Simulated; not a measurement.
Ionisation ladder of radon, from Rn44+ to Rn65+. Each ion is in the ground configuration listed by NIST, and IE = E(next ion) - E(this ion). All-electron calculation, scalar-relativistic Kohn-Sham, exchange-only LDA, spin-polarised, spherical densities, point nucleus; open shells are filled with parallel spins first (spin-orbit coupling, left out, can overturn this in heavy ions). Program: a radial shooting solver on a logarithmic mesh with Libxc functionals.

| species | configuration | E (hartree) | IE, Delta-SCF (eV) | <r> HOMO (bohr) | IE, NIST (eV) | kind | error (eV) |
|---|---|---|---|---|---|---|---|
| Rn44+ | [Kr] 4d6 | -22270.1751 | 2301.9 | 0.344 | 2293 | theory | +8.9 |
| Rn45+ | [Kr] 4d5 | -22185.5825 | 2383.3 | 0.341 | 2357 | theory | +26.3 |
| Rn46+ | [Kr] 4d4 | -22097.9966 | 2449.9 | 0.339 | 2467 | theory | -17.1 |
| Rn47+ | [Kr] 4d3 | -22007.9642 | 2516.9 | 0.337 | 2535 | theory | -18.1 |
| Rn48+ | [Kr] 4d2 | -21915.4704 | 2584.2 | 0.335 | 2606 | theory | -21.8 |
| Rn49+ | [Kr] 4d1 | -21820.5026 | 2651.8 | 0.333 | 2674 | theory | -22.2 |
| Rn50+ | [Kr] | -21723.0507 | 3002.4 | 0.335 | 2944 | theory | +58.4 |
| Rn51+ | [Ar] 3d10 4s2 4p5 | -21612.7127 | 3069.0 | 0.333 | 3010 | theory | +59.0 |
| Rn52+ | [Ar] 3d10 4s2 4p4 | -21499.9294 | 3134.7 | 0.332 | 3082 | theory | +52.7 |
| Rn53+ | [Ar] 3d10 4s2 4p3 | -21384.7329 | 3219.0 | 0.330 | 3149 | theory | +70.0 |
| Rn54+ | [Ar] 3d10 4s2 4p2 | -21266.4359 | 3287.0 | 0.329 | 3433 | theory | -146.0 |
| Rn55+ | [Ar] 3d10 4s2 4p1 | -21145.6395 | 3354.2 | 0.327 | 3510 | theory | -155.8 |
| Rn56+ | [Ar] 3d10 4s2 | -21022.3760 | 3715.7 | 0.315 | 3699 | theory | +16.7 |
| Rn57+ | [Ar] 3d10 4s1 | -20885.8278 | 3792.7 | 0.314 | 3777 | semi-emp. | +15.7 |
| Rn58+ | [Ar] 3d10 | -20746.4489 | 6223.2 | 0.146 | 6169 | theory | +54.2 |
| Rn59+ | [Ar] 3d9 | -20517.7513 | 6378.0 | 0.145 | 6318 | theory | +60.0 |
| Rn60+ | [Ar] 3d8 | -20283.3625 | 6533.8 | 0.144 | 6476 | theory | +57.8 |
| Rn61+ | [Ar] 3d7 | -20043.2482 | 6690.4 | 0.143 | 6646 | theory | +44.4 |
| Rn62+ | [Ar] 3d6 | -19797.3799 | 6847.5 | 0.142 | 6807 | theory | +40.5 |
| Rn63+ | [Ar] 3d5 | -19545.7379 | 7050.2 | 0.141 | 6964 | theory | +86.2 |
| Rn64+ | [Ar] 3d4 | -19286.6470 | 7213.2 | 0.140 | 7283 | theory | -69.8 |
| Rn65+ | [Ar] 3d3 | -19021.5657 | 7377.1 | 0.139 | 7450 | theory | -72.9 |

Reference values: NIST Atomic Spectra Database (exp. = measured, semi-emp. = semi-empirical, theory = theoretical value adopted there). The ionisation energy per charge of the ion left behind rises most, in proportion, at Rn58+ ([Ar] 3d10), from 65.391 to 105.48 eV. Open shells are spherical and high-spin; term and fine-structure splittings are not resolved. Spin-orbit splitting is averaged out at the scalar-relativistic level.

Time and hardware: 23 timed runs behind this took 0.14 to 0.22 s of wall time each (median 0.18 s), on one thread (processor not recorded).
